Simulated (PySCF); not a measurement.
Predicted microwave data (PBE0-D3(BJ)/def2-SVP geometry optimisation, gas phase in PySCF) for one isomer of C3H11NSi2:

```
Rotational constants : A = 3411, B = 1417, C = 1185 MHz
Dipole components    : |μa| = 0.72 D, |μb| = 1.12 D, |μc| = 0.19 D
Inertial defect      : -78.29 u·Å²
κ                    : -0.79
```

Question: Which candidate fits, each taken in the one conformer that was computed?
A. `[CH3:1][C@@H:2]1[CH2:3][SiH2:4][NH:5][SiH2:6]1` with C1–C2–C3–Si4 -164°, C2–C3–Si4–N5 29°, C3–Si4–N5–Si6 -9°, Si4–N5–Si6–C2 -10°
B. `[NH2:1][Si@@H:2]([SiH3:3])[CH:4]1[CH2:5][CH2:6]1` with H–N1–Si2–Si3 27° and 166°, N1–Si2–C4–C5 -47°
C. `[CH2:1]=[CH:2][CH2:3][SiH2:4][SiH2:5][NH2:6]` with C1–C2–C3–Si4 106°, C2–C3–Si4–Si5 171°, C3–Si4–Si5–N6 -58°, Si4–Si5–N6–H -56° and 166°
D. `[CH2:1]=[C:2]([CH3:3])[SiH2:4][NH:5][SiH3:6]` with C1–C2–Si4–N5 -2°, C2–Si4–N5–Si6 -83°

Answer: B. It is N[Si@@H]([SiH3])C1CC1, an asymmetric top, point group C1. The candidates at the same level (rigid rotor, commonest isotopes):

```
                 SMILES  A (MHz)  B (MHz)  C (MHz)  μa (D)  μb (D)  μc (D)  Δ (u·Å²)  point group                        rotor
C[C@@H]1C[SiH2]N[SiH2]1     3405     1981     1342    0.04    0.03    0.06    -26.97           C1               asymmetric top
  N[Si@@H]([SiH3])C1CC1     3411     1417     1185    0.72    1.12    0.19    -78.29           C1               asymmetric top
      C=CC[SiH2][SiH2]N     5517    880.8    825.0    1.17    1.11    0.52    -52.80           C1  near-prolate asymmetric top
    C=C(C)[SiH2]N[SiH3]     4491     1137    996.3    0.41    0.15    0.80    -49.97           C1  near-prolate asymmetric top
```

`C=C(C)[SiH2]N[SiH3]` has A 32 % too high; `C=CC[SiH2][SiH2]N` has A 62 % too high; `C[C@@H]1C[SiH2]N[SiH2]1` has B 40 % too high. No structure here is proved a minimum.

Timing: 4 timed runs behind this (PBE0-D3(BJ)/def2-SVP geometry optimisation; inputs of 17 atoms) needed 41 s to 2.8 min of wall time each, on one thread (processor not recorded).
